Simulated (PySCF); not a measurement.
Calculation: PySCF with B3LYP-D3(BJ)/def2-TZVP // PBE0-D3(BJ)/def2-SVP. Isolated molecules, 0 K electronic values unless said otherwise. One relaxed conformer stands for a flexible species; it need not be the lowest. B3LYP has the VWN-RPA correlation part, as in Gaussian. Delta-SCF ions had no search for a lower state. 

Reference species: [Al(CH3)3(CH3CN)] (neutral, multiplicity 1).

```
Quantity                                   Value
--------------------------------------  --------
vertical ionisation energy (Delta-SCF)   8.38 eV
HOMO                                    -6.32 eV
```

Changed species: [Al(CH3)3(pyridine)] (adduct with pyridine; the reference has adduct with CH3CN).

Problem. What does the change do to the vertical ionisation energy (Delta-SCF) and HOMO?

Solution. the vertical ionisation energy (Delta-SCF) decreases by 0.08 eV, to 8.30 eV; the HOMO stays essentially unchanged.
